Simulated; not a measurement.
Reactions of BGeH5O (`B[O][GeH3]`).

Computed with an electronic-structure code on PBE0-D4/def2-TZVP structures; ΔE is electronic, products minus reactants. CCSD(T)/CBS adds triple-zeta CCSD(T) − MP2 to the extrapolated MP2 energy (def2 sets, frozen cores). This one scheme is used for every species. For Ge outer-core shells are correlated without core-valence functions, which leaves a few kJ/mol of doubt a bond. Scalar relativity is left out up to krypton. One conformer a species, not always the lowest. Close contacts that the SMILES don't draw, and that count in the energies: Cl···B 2.09 Å in `BC(C)(C)Cl`.

```tsv
reaction	HF/CBS(def2) (eV)
`B[O][GeH3]` + `NB(O)Cl` → `NB(Cl)[O][GeH3]` + `BO`	0.07
`B[O][GeH3]` + `OC(O)F` → `OC(F)[O][GeH3]` + `BO`	-0.05
`B[O][GeH3]` + `CC[SiH](Cl)Cl` → `Cl[SiH](Cl)C[CH2][GeH3]` + `BO`	0.76
`B[O][GeH3]` + `N[SiH](F)Cl` → `F[SiH](Cl)[NH][GeH3]` + `BO`	0.22
`B[O][GeH3]` + `CC(C)Cl` → `BC(C)(C)Cl` + `[OH][GeH3]`	1.73
`B[O][GeH3]` + `OC(O)O` → `OC(O)[O][GeH3]` + `BO`	0.01
`B[O][GeH3]` + `N[SiH2][SiH2]F` → `B[SiH](F)[SiH2]N` + `[OH][GeH3]`	1.88
`B[O][GeH3]` + `CNCF` → `BN(C)CF` + `[OH][GeH3]`	0.18
`B[O][GeH3]` + `C=C(O)F` → `O/C(F)=[CH]\[GeH3]` + `BO`	0.47
`B[O][GeH3]` + `CC1C=N1` → `BC1(C)C=N1` + `[OH][GeH3]`	1.52
```

(1) Give the CCSD(T)/CBS values in the same order. (Estimate.)

Largest T1 diagnostic: 0.014, for `BO`.

Results:

(1) Computed: 0.04, -0.11, 0.42, 0.10, 1.35, -0.05, 1.72, 0.01, 0.26, 1.33 eV.

Wall times of runs on species here: PBE0-D4/def2-TZVP vibrational analysis (16 runs), 11 s to 4.5 min each. They ran on 2 to 4 threads of various AMD EPYC, Arm Neoverse and Intel Xeon processors (where recorded), plus one NVIDIA H100 GPU for one of the runs. Some shared hosts and GPUs; development build.
